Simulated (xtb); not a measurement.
C₆H₁₃O, charge -1, singlet, from a rough starting geometry (a state made from the parent by changing its charge); GFN2-xTB in xtb.

Input for xtb:
```
$ xtb mol.xyz --gfn 2 --chrg -1 --opt vtight --json

# file mol.xyz
20

C     -1.57250141     0.82577069    -1.08685121
C     -1.15329227     0.53862812     0.42610997
C     -1.70663877    -0.74087862     0.86850040
C      0.33514976     0.55057871     0.51546912
C      1.11677255    -0.55850614    -0.30726569
C      2.69038770    -0.26231787    -0.19917264
O      0.84063096    -1.79605031    -0.08638991
H     -1.22177094     0.03260859    -1.70003938
H     -1.15001005     1.78325748    -1.41025109
H     -2.67154785     0.90472090    -1.13660491
H     -1.54319627     1.38483837     1.02498174
H     -1.03782583    -1.60834462     0.51168476
H     -2.71991358    -1.02566003     0.50802916
H     -1.74812986    -0.84742407     1.93719435
H      0.58663739     0.39190430     1.61372098
H      0.75580486     1.56041347     0.24770486
H      0.96612250    -0.24902686    -1.34207633
H      2.91339480     0.74090058    -0.47784533
H      2.93444399    -0.34296241     0.93034378
H      3.26670112    -0.98600509    -0.65150823
```

Predict the main parts of the log of this xtb run.


```
   ID    Z sym.   atoms
    1    6 C      1-6
    2    8 O      7
    3    1 H      8-20

           -------------------------------------------------
          |                Calculation Setup                |
           -------------------------------------------------

           -------------------------------------------------
          |                 G F N 2 - x T B                 |
           -------------------------------------------------

          ...................................................
          :                      SETUP                      :
          :.................................................:
          :  # basis functions                  41          :
          :  # atomic orbitals                  41          :
          :  # shells                           27          :
          :  # electrons                        44          :
          :  max. iterations                   250          :
          :  Hamiltonian                  GFN2-xTB          :
          :  restarted?                      false          :
          :  GBSA solvation                  false          :
          :  PC potential                    false          :
          :  electronic temp.          300.0000000     K    :
          :  accuracy                    1.0000000          :
          :  -> integral cutoff          0.2500000E+02      :
          :  -> integral neglect         0.1000000E-07      :
          :  -> SCF convergence          0.1000000E-05 Eh   :
          :  -> wf. convergence          0.1000000E-03 e    :
          :  Broyden damping             0.4000000          :
          :  net charge                         -1          :
          :  unpaired electrons                  0          :
          ...................................................

 iter      E             dE          RMSdq      gap      omega  full diag
   1    -23.8544500 -0.238545E+02  0.356E+00   10.61       0.0  T
   2    -23.9739357 -0.119486E+00  0.165E+00    8.32       1.0  T
   3    -23.9763045 -0.236883E-02  0.885E-01    7.85       1.0  T
   4    -23.9766563 -0.351771E-03  0.237E-01    7.58       1.0  T
   5    -23.9768266 -0.170253E-03  0.978E-02    7.66       1.0  T
   6    -23.9768494 -0.228269E-04  0.221E-02    7.72       1.0  T
   7    -23.9768503 -0.895943E-06  0.704E-03    7.72       3.2  T
   8    -23.9768505 -0.192707E-06  0.268E-03    7.72       8.4  T
   9    -23.9768505 -0.799108E-08  0.101E-03    7.72      22.1  T
  10    -23.9768505 -0.108775E-08  0.289E-04    7.72      77.4  T
  11    -23.9768505 -0.174445E-09  0.102E-04    7.72     220.0  T

   *** convergence criteria satisfied after 11 iterations ***

         :::::::::::::::::::::::::::::::::::::::::::::::::::::
         ::                     SUMMARY                     ::
         :::::::::::::::::::::::::::::::::::::::::::::::::::::
         :: total energy             -23.683730775004 Eh    ::
         :: gradient norm              0.157498554770 Eh/a0 ::
         :: HOMO-LUMO gap              7.715423228036 eV    ::
         ::.................................................::
         :: SCC energy               -23.976799852079 Eh    ::
         :: -> isotropic ES            0.184864409956 Eh    ::
         :: -> anisotropic ES          0.014621892686 Eh    ::
         :: -> anisotropic XC          0.005146112182 Eh    ::
         :: -> dispersion             -0.014415214741 Eh    ::
         :: repulsion energy           0.293069077075 Eh    ::
         :: add. restraining           0.000000000000 Eh    ::
         :: total charge              -1.000000000000 e     ::
         :::::::::::::::::::::::::::::::::::::::::::::::::::::

      -----------------------------------------------------------
     |                   =====================                   |
     |                        A N C O P T                        |
     |                   =====================                   |
[...]
 * total energy  :   -23.7051645 Eh     change       -0.1406185E-04 Eh
 * total energy  :   -23.7051630 Eh     change        0.1557885E-05 Eh
 * total energy  :   -23.7051741 Eh     change       -0.1118421E-04 Eh
 * total energy  :   -23.7051761 Eh     change       -0.1910222E-05 Eh
 * total energy  :   -23.7051776 Eh     change       -0.1555388E-05 Eh
 * total energy  :   -23.7051781 Eh     change       -0.4567628E-06 Eh
 * total energy  :   -23.7051784 Eh     change       -0.3764726E-06 Eh
 * total energy  :   -23.7051786 Eh     change       -0.1647716E-06 Eh
 * total energy  :   -23.7051787 Eh     change       -0.1123957E-06 Eh
 * total energy  :   -23.7051787 Eh     change        0.6757706E-08 Eh
 * total energy  :   -23.7051788 Eh     change       -0.1063570E-06 Eh
 * total energy  :   -23.7051788 Eh     change       -0.2538182E-07 Eh
   *** GEOMETRY OPTIMIZATION CONVERGED AFTER 26 ITERATIONS ***
         :: total energy             -23.705178845556 Eh    ::
[...]

     #   Z          covCN         q      C6AA      α(0)
     1   6 C        3.756    -0.089    22.252     6.726
     2   6 C        3.847     0.011    20.363     6.419
     3   6 C        3.756    -0.109    22.644     6.785
     4   6 C        3.799    -0.069    21.825     6.652
     5   6 C        3.700     0.193    17.687     6.014
     6   6 C        3.746    -0.097    22.430     6.756
     7   8 O        0.855    -0.754    30.216     7.370
     8   1 H        0.925     0.056     2.246     2.343
     9   1 H        0.925     0.006     2.960     2.691
    10   1 H        0.924    -0.004     3.135     2.769
    11   1 H        0.922    -0.031     3.661     2.992
    12   1 H        0.924     0.107     1.726     2.054
    13   1 H        0.924    -0.010     3.244     2.817
    14   1 H        0.925    -0.003     3.115     2.760
    15   1 H        0.924    -0.008     3.193     2.794
    16   1 H        0.924    -0.033     3.701     3.008
    17   1 H        0.911    -0.119     6.301     3.927
    18   1 H        0.924    -0.034     3.719     3.016
    19   1 H        0.925    -0.007     3.175     2.786
    20   1 H        0.925    -0.004     3.127     2.765

 Mol. C6AA /au·bohr⁶  :       3187.263446
 Mol. C8AA /au·bohr⁸  :      64655.874491
 Mol. α(0) /au        :         83.443540

Wiberg/Mayer (AO) data.
largest (>0.10) Wiberg bond orders for each atom

 ---------------------------------------------------------------------------
     #   Z sym  total        # sym  WBO       # sym  WBO       # sym  WBO
 ---------------------------------------------------------------------------
     1   6 C    3.996 --     2 C    1.008     9 H    0.988    10 H    0.988
                             8 H    0.984
     2   6 C    3.994 --     3 C    1.009     1 C    1.008     4 C    0.999
                            11 H    0.967
     3   6 C    3.983 --     2 C    1.009    14 H    0.989    13 H    0.988
                            12 H    0.947
     4   6 C    3.974 --     2 C    0.999    16 H    0.980    15 H    0.979
                             5 C    0.910
     5   6 C    3.976 --     7 O    1.215     6 C    0.926     4 C    0.910
                            17 H    0.909
     6   6 C    3.978 --    20 H    0.991    19 H    0.990    18 H    0.989
                             5 C    0.926
     7   8 O    1.476 --     5 C    1.215
     8   1 H    0.997 --     1 C    0.984
     9   1 H    1.000 --     1 C    0.988
    10   1 H    1.000 --     1 C    0.988
    11   1 H    0.999 --     2 C    0.967
    12   1 H    0.989 --     3 C    0.947
    13   1 H    1.000 --     3 C    0.988
    14   1 H    1.000 --     3 C    0.989
    15   1 H    1.000 --     4 C    0.979
    16   1 H    0.999 --     4 C    0.980
    17   1 H    0.986 --     5 C    0.909
    18   1 H    0.999 --     6 C    0.989
    19   1 H    1.000 --     6 C    0.990
    20   1 H    1.000 --     6 C    0.991
 ---------------------------------------------------------------------------

Topologies differ in total number of bonds
Writing topology from bond orders to xtbtopo.mol

molecular dipole:
                 x           y           z       tot (Debye)
 q only:       -1.238       1.743       0.513
   full:       -1.091       2.250       0.593       6.531
molecular quadrupole (traceless):
                xx          xy          yy          xz          yz          zz
 q only:       -1.976       4.898      -3.515       2.417      -2.634       5.491
  q+dip:       -0.248       4.635      -6.014       2.043      -2.849       6.262
   full:       -0.092       4.971      -5.928       2.194      -2.990       6.020

optimized geometry written to: xtbopt.xyz

           -------------------------------------------------
          | TOTAL ENERGY              -23.705178845556 Eh   |
          | GRADIENT NORM               0.000032841536 Eh/α |
          | HOMO-LUMO GAP               9.195518336593 eV   |
           -------------------------------------------------
```
